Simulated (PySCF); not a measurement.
Values are calculated unless marked as measured or tabulated.
**Si2GeH7O**

The system: Si2GeH7O, a small molecule (built as: Si site whose three back bonds go to OSiH3, GeH3, H); neutral, doublet. The structure, one conformer, was relaxed in the gas phase by PBE0-D3(BJ)/def2-SVP. No frequency run checks that it is a minimum.

SMILES: [SiH3]O[SiH][GeH3]

Coordinates in Å:
```
Si1    -0.848   -0.252    1.274
O2      0.811   -0.245    1.144
Si3     2.127    0.333    0.311
Ge4    -1.908   -0.005   -0.856
H5     -1.234   -1.544    1.933
H6      3.012    1.082    1.247
H7      2.876   -0.814   -0.278
H8      1.678    1.244   -0.787
H9     -1.336   -0.974   -1.913
H10    -1.732    1.432   -1.381
H11    -3.414   -0.284   -0.684
```

EPR values by unrestricted B3LYP, def2-TZVP-core on Ge, pcH-1 on H O Si (-core: s and p functions uncontracted, three tight s functions added).

(1) Predict g and the largest hyperfine couplings. Where does the spin sit?

## Answers

(1) g = 2.0010, 2.0024, 2.0057. The spin sits on Si1 (82 %, bonded to 1 Ge + 1 O + 1 H) by Mulliken populations.
```csv
atom,isotope,isotropic (MHz),"dipolar, principal values (MHz)"
Si1,29Si,-546.6,"-148.4, 73.6, 74.7"
H5,1H,75.7,"-8.1, 0.9, 7.2"
H9,1H,74.7,"-1.9, -0.4, 2.3"
O2,17O,-26.2,"-29.8, 14.4, 15.3"
Ge4,73Ge,-36.8,"-7.6, 3.2, 4.5"
H7,1H,8.5,"-1.1, -0.9, 2.0"
```

Hyperfine couplings lack scalar relativity, which matters from Cu on.

Time and hardware: the calculation behind this (11 atoms in its input) needed 1.7 min of wall time on one thread of Arm Neoverse V1, with a peak memory of 0.77 GiB. The host was shared with other jobs, which can slow a run.
